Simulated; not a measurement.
Results of a calculation; reference values are marked as such.
Pu16+, 78 electrons, occupied as [Xe] 4f14 5d10 (the NIST ground configuration). Code: a radial shooting solver on a logarithmic mesh with Libxc functionals. Model: scalar-relativistic Kohn-Sham, PBEsol, spin-polarised, spherical densities, finite nucleus; Fermi nuclear charge, rms radius 5.8948 fm.

Radial electron density D(r) = 4 pi r^2 rho(r):

| r (bohr) | D(r) (e/bohr) |
|---|---|
| 0.0007966 | 18.36 |
| 0.001046 | 26.09 |
| 0.001362 | 36.13 |
| 0.001787 | 49.53 |
| 0.002346 | 66.15 |
| 0.003055 | 84.82 |
| 0.004009 | 105.0 |
| 0.005221 | 122.5 |
| 0.006853 | 134.3 |
| 0.008923 | 136.2 |
| 0.01171 | 129.0 |
| 0.01525 | 120.6 |
| 0.02002 | 124.1 |
| 0.02628 | 148.0 |
| 0.03421 | 177.6 |
| 0.04491 | 183.9 |
| 0.05848 | 160.3 |
| 0.07676 | 148.5 |
| 0.09995 | 172.0 |
| 0.1312 | 171.0 |
| 0.1708 | 124.4 |
| 0.2242 | 114.7 |
| 0.2943 | 129.5 |
| 0.3832 | 89.66 |
| 0.503 | 47.50 |
| 0.655 | 39.87 |
| 0.8597 | 25.91 |
| 1.119 | 8.170 |
| 1.469 | 0.9968 |
| 1.913 | 0.04345 |
| 2.511 | 0.0003921 |

D(r) has 4 maxima, at r = 0.00824, 0.0411, 0.115, 0.283 bohr, and minima at 0.0167, 0.0726, 0.202 bohr, inside which lie 1.83, 10.83, 30.10 electrons.

The calculation behind this took 0.26 s on one thread (processor not recorded).
